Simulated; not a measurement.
`[OH][Al]1[CH2][SiH]1O` → `O=[CH][Al]([OH])[SiH3]`  (isomerisation)

Isolated molecules relaxed with PBE0-D4/def2-TZVP; ΔE leaves out vibrations. CCSD(T)/CBS is the MP2 limit (def2-TZVPP, def2-QZVPP) plus CCSD(T) − MP2 in def2-TZVPP, frozen cores. DFT in def2-TZVPP. One conformer a species, not always the lowest.

Problem. Is it downhill or uphill in electronic energy at CCSD(T)/CBS, and by how much? (Estimate.)

Solution. The program gave: Uphill: ΔE = +112.7 kJ/mol.

Problem. What do these levels give: BLYP-D4, B97M-V, r2SCANh-D4, PBE, revPBE, r2SCAN, r2SCANh, CAM-B3LYP, LC-ωPBE, RPA@PBE/def2-TZVPP, MP2/def2-TZVPP, MP2/def2-QZVPP? (Best estimate.)

Solution. The calculation gave: BLYP-D4 80.9, B97M-V 117.4, r2SCANh-D4 122.1, PBE 105.7, revPBE 91.2, r2SCAN 119.4, r2SCANh 122.1, CAM-B3LYP 97.0, LC-ωPBE 111.0, RPA@PBE/def2-TZVPP 84.2, MP2/def2-TZVPP 124.7, MP2/def2-QZVPP 130.4 kJ/mol.

Largest T1 diagnostic among the species: 0.016.

In def2-TZVPP, CCSD(T) changes the Hartree–Fock value by +35.6 kJ/mol (the triples alone add +2.8 kJ/mol) and MP2 changes it by +57.0 kJ/mol. From PBE to PBE0 (25 % exact exchange), in def2-TZVPP and without D4, ΔE moves by +9.5 kJ/mol. Leaving LDA and LC-ωPBE aside and taking each functional with its dispersion term where it has one, the values, not all of them listed here, spread over 44.8 kJ/mol, from BLYP-D4 to r2SCAN0-D4. LDA lies +38.6 kJ/mol from PBE without D4.

Wall times of runs on species here (10 atoms): BLYP-D4/def2-TZVPP single point (2 runs), 1.1 to 2.3 s each; r2SCAN0-D4/def2-TZVPP single point (2 runs), 2.2 to 5.5 s each; MP2/def2-QZVPP single point (2 runs), 11 to 24 s each; PBE0-D4/def2-TZVP vibrational analysis (2 runs), 73 s to 2.1 min each. They ran on 4 threads of Arm Neoverse V1 or Intel Xeon 6975P-C. The hosts were shared, and the program was a development build.
